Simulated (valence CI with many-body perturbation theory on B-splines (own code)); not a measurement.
# No LXXXVIII: calculated level list

Level of theory: relativistic CI+MBPT: five valence electrons over a frozen Dirac-Fock core [Ne], a basis of 11 s, 11 p, 10 d, 8 f, 5 g, 2 h functions for each j, with the one-electron correlation potential Σ1, the two-electron term Σ2, the three-electron term Σ3, Breit, model QED; selected CI, second order for the rest, scaled by the run's own slope (own B-spline code, finite nucleus).

No measured spectrum was set against this ion. As an estimate, large intervals hold to a few tenths of a per cent, small ones and those within an open d or f shell to about a per cent. Among the levels kept, up to 3500 cm⁻¹ of a level comes from second order outside the variational space, and about a tenth of that is noise between levels of different J, which matters for small intervals.

Levels 1 to 45 of 175, with energies above the lowest level, (3s^2 3p1/2^2 3p3/2) J=3/2. "Leading %" is the weight of the configuration and term that name the level; weights of strongly mixed levels are sums over their largest components and can fall short. In the jj column 3d3/2^4 stands for four electrons in 3d with j = 3/2. Lifetimes count E1, E2, E3, M1 and M2 decay at the calculated energies, and are blank where another channel may lead or the interval is too uncertain; long ones can be off by a factor of two.

| No. | Configuration | Term | J | E (eV) | Leading % | g | Lifetime | Leading jj |
| --- | --- | --- | --- | --- | --- | --- | --- | --- |
| 1 | 3s²3p³ | ²P° | 3/2 | 0.0 | 49 | 1.312 |  | 3s^2 3p1/2^2 3p3/2 (100 %) |
| 2 | 3s²3p²3d | ²D | 3/2 | 349.3 | 43 | 0.769 | 36.0 ps | 3s^2 3p1/2^2 3d3/2 (100 %) |
| 3 | 3s²3p²3d | ²D | 5/2 | 726.4 | 37 | 1.176 | 598 fs | 3s^2 3p1/2^2 3d5/2 (100 %) |
| 4 | 3s²3p³ | ⁴S° | 3/2 | 1753.1 | 55 | 1.442 | 21.3 ps | 3s^2 3p1/2 3p3/2^2 (100 %) |
| 5 | 3s²3p³ | ²D° | 5/2 | 1768.7 | 100 | 1.170 | 32.4 ps | 3s^2 3p1/2 3p3/2^2 (100 %) |
| 6 | 3s²3p³ | ²P° | 1/2 | 1792.9 | 100 | 0.624 | 34.7 ps | 3s^2 3p1/2 3p3/2^2 (100 %) |
| 7 | 3s3p⁴ | ⁴P | 5/2 | 2053.7 | 63 | 1.418 | 167 fs | 3s 3p1/2^2 3p3/2^2 (92 %) |
| 8 | 3s²3p²3d | ⁴F | 3/2 | 2083.9 | 23 | 1.077 | 180 fs | 3s^2 3p1/2 3p3/2 3d3/2 (61 %) |
| 9 | 3s²3p²3d | ⁴F | 5/2 | 2095.5 | 47 | 0.956 | 21.7 ps | 3s^2 3p1/2 3p3/2 3d3/2 (97 %) |
| 10 | 3s3p⁴ | ²S | 1/2 | 2095.9 | 34 | 1.265 | 147 fs | 3s 3p1/2^2 3p3/2^2 (51 %) |
| 11 | 3s²3p²3d | ⁴D | 1/2 | 2104.0 | 52 | 0.870 | 680 fs | 3s^2 3p1/2 3p3/2 3d3/2 (74 %) |
| 12 | 3s²3p²3d | ⁴D | 3/2 | 2106.6 | 23 | 0.940 | 146 fs | 3s^2 3p1/2 3p3/2 3d3/2 (76 %) |
| 13 | 3s²3p²3d | ²G | 7/2 | 2112.2 | 58 | 0.988 | 115 ps | 3s^2 3p1/2 3p3/2 3d3/2 (100 %) |
| 14 | 3s²3p²3d | ²D | 5/2 | 2163.3 | 37 | 1.125 | 16.1 fs | 3s^2 3p1/2 3p3/2 3d3/2 (95 %) |
| 15 | 3s²3p²3d | ²P | 1/2 | 2186.3 | 32 | 1.664 | 10.7 fs | 3s^2 3p1/2 3p3/2 3d3/2 (78 %) |
| 16 | 3s²3p²3d | ²D | 3/2 | 2193.6 | 22 | 1.185 | 7.11 fs | 3s^2 3p1/2 3p3/2 3d3/2 (62 %) |
| 17 | 3s3p³3d | ⁴D° | 5/2 | 2398.1 | 28 | 1.216 | 3.72 ps | 3s 3p1/2^2 3p3/2 3d3/2 (97 %) |
| 18 | 3s3p³3d | ⁴D° | 3/2 | 2400.5 | 29 | 1.183 | 777 fs | 3s 3p1/2^2 3p3/2 3d3/2 (96 %) |
| 19 | 3s3p³3d | ⁴P° | 1/2 | 2405.7 | 47 | 2.224 | 3.58 ps | 3s 3p1/2^2 3p3/2 3d3/2 (99 %) |
| 20 | 3s3p³3d | ²F° | 7/2 | 2415.5 | 28 | 1.189 | 4.48 ps | 3s 3p1/2^2 3p3/2 3d3/2 (99 %) |
| 21 | 3s3p³3d | ²D° | 3/2 | 2437.5 | 19 | 1.011 | 135 fs | 3s 3p1/2^2 3p3/2 3d3/2 (79 %) |
| 22 | 3s²3p3d² | ⁴G° | 5/2 | 2440.4 | 31 | 0.794 | 231 fs | 3s^2 3p1/2 3d3/2^2 (62 %) |
| 23 | 3s²3p²3d | ⁴D | 7/2 | 2451.8 | 48 | 1.289 | 30.7 ps | 3s^2 3p1/2 3p3/2 3d5/2 (100 %) |
| 24 | 3s3p³3d | ⁴D° | 1/2 | 2457.6 | 36 | 0.535 | 53.6 fs | 3s 3p1/2^2 3p3/2 3d3/2 (78 %) |
| 25 | 3s²3p²3d | ²G | 9/2 | 2469.4 | 65 | 1.160 | 391 ps | 3s^2 3p1/2 3p3/2 3d5/2 (100 %) |
| 26 | 3s²3p²3d | ²P | 3/2 | 2473.0 | 48 | 1.300 | 704 fs | 3s^2 3p1/2 3p3/2 3d5/2 (99 %) |
| 27 | 3s²3p²3d | ²F | 5/2 | 2478.2 | 41 | 1.086 | 831 fs | 3s^2 3p1/2 3p3/2 3d5/2 (100 %) |
| 28 | 3s3p³3d | ²F° | 5/2 | 2481.6 | 19 | 0.862 | 14.3 fs | 3s 3p1/2^2 3p3/2 3d3/2 (64 %) |
| 29 | 3s²3p²3d | ⁴P | 5/2 | 2500.8 | 41 | 1.283 | 290 fs | 3s^2 3p1/2 3p3/2 3d5/2 (98 %) |
| 30 | 3s²3p²3d | ²F | 7/2 | 2507.0 | 69 | 1.123 | 348 fs | 3s^2 3p1/2 3p3/2 3d5/2 (99 %) |
| 31 | 3s²3p²3d | ²D | 3/2 | 2520.8 | 59 | 0.926 | 489 fs | 3s^2 3p1/2 3p3/2 3d5/2 (100 %) |
| 32 | 3s²3p²3d | ²P | 1/2 | 2524.4 | 54 | 1.214 | 381 fs | 3s^2 3p1/2 3p3/2 3d5/2 (99 %) |
| 33 | 3s²3p3d² | ²P° | 1/2 | 2540.9 | 39 | 0.623 | 11.2 fs | 3s^2 3p1/2 3d3/2^2 (78 %) |
| 34 | 3s²3p3d² | ²D° | 3/2 | 2550.0 | 33 | 0.805 | 7.24 fs | 3s^2 3p1/2 3d3/2^2 (77 %) |
| 35 | 3s3p³3d | ⁴F° | 9/2 | 2751.6 | 51 | 1.311 | 10.1 ps | 3s 3p1/2^2 3p3/2 3d5/2 (99 %) |
| 36 | 3s3p²3d² | ⁴F | 3/2 | 2759.0 | 44 | 0.498 | 5.45 ps | 3s 3p1/2^2 3d3/2^2 (100 %) |
| 37 | 3s3p²3d² | ⁴F | 5/2 | 2774.9 | 22 | 1.021 | 4.24 ps | 3s 3p1/2^2 3d3/2^2 (99 %) |
| 38 | 3s3p³3d | ²D° | 5/2 | 2779.3 | 29 | 1.340 | 183 fs | 3s 3p1/2^2 3p3/2 3d5/2 (97 %) |
| 39 | 3s3p³3d | ⁴D° | 7/2 | 2789.4 | 33 | 1.257 | 382 fs | 3s 3p1/2^2 3p3/2 3d5/2 (94 %) |
| 40 | 3s3p³3d | ²D° | 3/2 | 2796.3 | 35 | 1.100 | 220 fs | 3s 3p1/2^2 3p3/2 3d5/2 (93 %) |
| 41 | 3s3p³3d | ²F° | 7/2 | 2808.2 | 24 | 1.149 | 63.2 fs | 3s 3p1/2^2 3p3/2 3d5/2 (76 %) |
| 42 | 3s3p²3d² | ⁴P | 1/2 | 2808.5 | 42 | 2.078 | 4.71 ps | 3s 3p1/2^2 3d3/2^2 (99 %) |
| 43 | 3s²3p3d² | ⁴F° | 5/2 | 2822.3 | 24 | 1.083 | 328 fs | 3s^2 3p1/2 3d3/2 3d5/2 (69 %) |
| 44 | 3s²3p3d² | ⁴G° | 7/2 | 2824.7 | 45 | 1.019 | 280 fs | 3s^2 3p1/2 3d3/2 3d5/2 (91 %) |
| 45 | 3s3p³3d | ²P° | 1/2 | 2829.4 | 41 | 0.866 | 477 fs | 3s 3p1/2^2 3p3/2 3d5/2 (86 %) |

The ionisation energy to 3s²3p² ³P0 of the next ion comes out as 12979 eV (NIST: 12980 ± 250 eV (theoretical)). All 175 levels together are meant to be complete up to 4784.1 eV.

Time and hardware: a run of the calculation behind this took 2.4 min on one thread of Arm Neoverse V1. The host was shared, so the time is rough.
